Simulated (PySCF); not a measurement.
## Ionisation energy of Rf(98+) by level of theory

Rf(98+) [He] 2s2 2p2 (3P) → Rf(99+) [He] 2s2 2p1 (2P), as a difference of total energies. All numbers are calculated (PySCF 2.14, the spin-free X2C one-electron Hamiltonian (Gaussian nucleus), in an even-tempered Gaussian basis (17 s from 97 bohr⁻², ratio 2.2; 13 p from 130 bohr⁻², ratio 2.2; 5 d from 460 bohr⁻², ratio 2.4; 5 f from 690 bohr⁻², ratio 2.4; 4 g from 1000 bohr⁻², ratio 2.4)). Correlated levels: nothing frozen; virtual orbitals above 40 to 60 times the deepest correlated orbital energy dropped. The calculations carry no spin-orbit coupling.

| method | ionisation energy (eV) |
| --- | --- |
| UHF | 37298.5 |
| LDA | 37284.6 |
| PBE | 37295.5 |
| PBE0 | 37296.5 |
| r2SCAN | 37305.8 |
| revPBE | 37294.7 |
| M06-L | 37303.5 |
| MP2 (all electrons) | 37299.2 |
| SCS-MP2 (all electrons) | 37298.9 |

Spin-orbit coupling is strong in these open shells (close to jj coupling). The scalar numbers leave it out and a first-order estimate fails, so it can dominate the gap to the real levels.

For this ion Breit and QED terms and the two-electron picture change, all absent here, outweigh the differences among the correlated methods.

For comparison: 42700 ± 500 eV (theoretical estimate listed by NIST; NIST Atomic Spectra Database, ionization energies).
